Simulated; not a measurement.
U+, configuration [Rn] 5f3 7s2. All-electron calculation, scalar-relativistic Kohn-Sham, Wu-Cohen GGA, spin-polarised, spherical densities, finite nucleus; open shells are filled with parallel spins first (spin-orbit coupling, left out, can overturn this in heavy ions); Fermi nuclear charge, rms radius 5.8571 fm. Program: a radial shooting solver on a logarithmic mesh with Libxc functionals.

Normalised radial functions P(r) = r R(r), r in bohr:

```
   r/bohr * 6s up, o 6p down, + 5f up (the largest magnitude, 0.991, reaches the edge; | marks zero, & curves that meet)
 0.002269                             &  *
 0.003125                             &  *
 0.004269                             +o  *
  0.00588                             +o  *
 0.008032                             +o *
  0.01106                             + &
  0.01511                             &  o
  0.02081                           * +   o
  0.02843                        *    +   o
  0.03915                        *    +   o
  0.05392                          *  |&
  0.07366                          o  | +*
   0.1014                       o     |   +  *
   0.1386                         o   |    *  +
   0.1908                        *    |  o       +
   0.2607                   *         |        o +
   0.3591                             *  o  +
   0.4905                    o    +   |             *
   0.6755             +   o           |        *
   0.9303      +         *            |  o
    1.271  *   +                      |                   o
     1.75       *    +                |                       o
    2.391                  +*         |               o
    3.293                        +  * |     o
    4.498                           + *o
    6.195                             &
    8.463                             &
    11.65                             &
```

6s up: eigenvalue -55.948 eV, 5 radial nodes at r = 0.0154, 0.0633, 0.163, 0.358, 0.780 bohr, <r> = 1.47 bohr, 90 % of the charge inside 2.08 bohr. 6p down: eigenvalue -29.838 eV, 4 radial nodes at r = 0.0595, 0.169, 0.390, 0.886 bohr, <r> = 1.82 bohr, 90 % of the charge inside 2.62 bohr. 5f up: eigenvalue -11.360 eV, 1 radial node at r = 0.438 bohr, <r> = 1.45 bohr, 90 % of the charge inside 2.34 bohr.

The run behind this took 0.47 s on one thread (processor not recorded).
